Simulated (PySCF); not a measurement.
Level dependence for SMILES FCBr, CH2BrF

Geometry:
```json
{"atom": "F1", "x (Å)": "-0.623", "y (Å)": "0.992", "z (Å)": "-0.434"}
{"atom": "C2", "x (Å)": "0.021", "y (Å)": "-0.128", "z (Å)": "-0.072"}
{"atom": "Br3", "x (Å)": "1.942", "y (Å)": "0.103", "z (Å)": "-0.185"}
{"atom": "H4", "x (Å)": "-0.204", "y (Å)": "-0.378", "z (Å)": "0.974"}
{"atom": "H5", "x (Å)": "-0.235", "y (Å)": "-0.953", "z (Å)": "-0.751"}
```

Two-component X2C with spin–orbit coupling, PySCF, PBE0-D3(BJ)/def2-SVP geometry. At PBE/pcSseg-1 (x2c-TZVPall-2c with free s on Br), spin–orbit X2C: σ(Br, atom 3), ppm = 2357; σ(C2), ppm = 95.6; Vzz(Br, atom 3), au = 7.628.

Task: How do these values move with PBE0/pcJ-1 (dyall-v2z on Br), spin–orbit X2C; PBE0/pcJ-2 (dyall-v3z on Br), spin–orbit X2C; B3LYP/pcJ-1 (dyall-v2z on Br), spin–orbit X2C; BHandHLYP/pcJ-1 (dyall-v2z on Br), spin–orbit X2C; KT2/pcJ-1 (dyall-v2z on Br), spin–orbit X2C; PBE/pcJ-1 (dyall-v2z on Br), spin–orbit X2C?

Result: 
| level | σ(Br, atom 3), ppm | σ(C2), ppm | Vzz(Br, atom 3), au | basis functions |
| --- | --- | --- | --- | --- |
| PBE0/pcJ-1 (dyall-v2z on Br), spin–orbit X2C | 2455 | 106.2 | 7.977 | 157 |
| PBE0/pcJ-2 (dyall-v3z on Br), spin–orbit X2C | 2432 | 104.0 | 7.820 | 278 |
| B3LYP/pcJ-1 (dyall-v2z on Br), spin–orbit X2C | 2386 | 100.8 | 8.104 | 157 |
| BHandHLYP/pcJ-1 (dyall-v2z on Br), spin–orbit X2C | 2490 | 111.7 | 8.172 | 157 |
| KT2/pcJ-1 (dyall-v2z on Br), spin–orbit X2C | 2415 | 106.1 | 7.586 | 157 |
| PBE/pcJ-1 (dyall-v2z on Br), spin–orbit X2C | 2362 | 96.9 | 7.870 | 157 |

σ(Br, atom 3), ppm: from 2357 (PBE/pcSseg-1 (x2c-TZVPall-2c with free s on Br), spin–orbit X2C) to 2490 (BHandHLYP/pcJ-1 (dyall-v2z on Br), spin–orbit X2C). σ(C2), ppm: from 95.6 (PBE/pcSseg-1 (x2c-TZVPall-2c with free s on Br), spin–orbit X2C) to 111.7 (BHandHLYP/pcJ-1 (dyall-v2z on Br), spin–orbit X2C). Vzz(Br, atom 3), au: from 7.586 (KT2/pcJ-1 (dyall-v2z on Br), spin–orbit X2C) to 8.172 (BHandHLYP/pcJ-1 (dyall-v2z on Br), spin–orbit X2C).

Run times: 7 timed runs behind this (inputs of 5 atoms) needed 10 to 56 s of wall time each (median 27 s), on one thread of various Arm Neoverse and Intel Xeon processors. For example: KT2/pcJ-1 Br:dyall-v2z NMR shielding, 13 s; PBE/pcJ-1 Br:dyall-v2z NMR shielding, 15 s; B3LYP/pcJ-1 Br:dyall-v2z NMR shielding, 27 s; BHandHLYP/pcJ-1 Br:dyall-v2z NMR shielding, 28 s; PBE0/pcJ-1 Br:dyall-v2z NMR shielding, 28 s; PBE0/pcJ-2 Br:dyall-v3z NMR shielding, 56 s. The times give a sense of scale, and aren't a controlled comparison. The hosts were shared, so the times are rough.
